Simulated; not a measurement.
Calculated with an electronic-structure code (gas phase, PBE0-D4/def2-TZVP geometries, no zero-point term in ΔE). CCSD(T)/CBS is the MP2 limit (def2-TZVPP, def2-QZVPP) plus CCSD(T) − MP2 in def2-TZVPP, frozen cores. Functionals use def2-TZVPP. B3LYP here is the variant with VWN-RPA as its local correlation; programs differ in this. Each species was taken in one conformer, which may not be the lowest. Close contacts that the SMILES don't draw, and that count in the energies: B···Cl 2.26 Å in `ClC1BCC1`.

Consider the isomerisation: `C=CB(C)Cl` → `ClC1BCC1`.

`C=CB(C)Cl`:

```xyz
11

C     0.800    1.939   -0.346
C    -0.034    0.900   -0.411
B     0.169   -0.437    0.339
C    -0.817   -1.638    0.227
Cl    1.615   -0.643    1.341
H     1.700    1.895    0.260
H     0.619    2.863   -0.886
H    -0.923    1.002   -1.033
H    -1.819   -1.338   -0.088
H    -0.430   -2.315   -0.547
H    -0.881   -2.228    1.143
```

`ClC1BCC1`:

```xyz
11

Cl   -1.025    1.913   -0.071
C     0.529    0.953   -0.235
B     0.060    0.338    1.135
C    -0.443   -0.962    0.365
C     0.194   -0.366   -0.922
H     1.313    1.632   -0.555
H     0.158    0.706    2.264
H    -1.518   -1.141    0.325
H     0.031   -1.890    0.697
H     1.126   -0.876   -1.182
H    -0.425   -0.306   -1.820
```

| level | ΔE (kJ/mol) | difference from CCSD(T)/CBS |
| --- | --- | --- |
| PBE-D4 | 194.1 | -14.6 |
| r2SCAN-D4 | 207.8 | -0.9 |
| PBE0-D4 | 192.9 | -15.8 |
| ωB97X-V | 196.1 | -12.6 |
| ωB97M-V | 202.1 | -6.6 |
| B2PLYP | 218.8 | 10.1 |
| r2SCAN | 208.0 | -0.7 |
| B3LYP | 224.1 | 15.4 |
| MP2/def2-TZVPP | 203.6 | -5.1 |
| SCS-MP2/def2-TZVPP | 208.7 | 0.0 |
| CCSD/def2-TZVPP | 212.2 | 3.5 |
| CCSD(T)/def2-TZVPP | 209.4 | 0.7 |
| HF/def2-QZVPP | 241.8 | 33.1 |
| SCS-MP2/def2-QZVPP | 208.7 | 0.0 |
| HF/CBS(def2) | 241.8 | 33.1 |
| MP2/CBS(def2) | 202.9 | -5.8 |
| CCSD(T)/CBS | 208.7 | 0 |

Largest T1 diagnostic among the species: 0.011.

In def2-TZVPP, CCSD(T) changes the Hartree–Fock value by −32.7 kJ/mol (the triples alone add −2.8 kJ/mol) and MP2 changes it by −38.4 kJ/mol. The D4 term adds −3.1 kJ/mol with B3LYP and −1.3 kJ/mol with PBE0; it sums over pairs of atoms, weighted by their polarisabilities, and B3LYP, whose exchange is more repulsive, gets the larger term.

CCSD(T)/CBS has its own doubt, a few kJ/mol and more with outer-core shells, so smaller differences from it don't rank the levels.

Wall times of runs on species here (11 atoms): PBE-D4/def2-TZVPP single point (2 runs), 2 to 2.1 s each; r2SCAN-D4/def2-TZVPP single point (2 runs), 3.9 to 4.2 s each; B97M-V/def2-TZVPP single point, 8 s; wB97M-V/def2-TZVPP single point (2 runs), 8.5 to 9.5 s each; PBE0-D4/def2-TZVP relaxation (2 runs), 24 to 82 s each; PBE0-D4/def2-TZVP vibrational analysis, 2 min. They ran on 4 threads of Arm Neoverse V2. The hosts were shared, and the program was a development build.
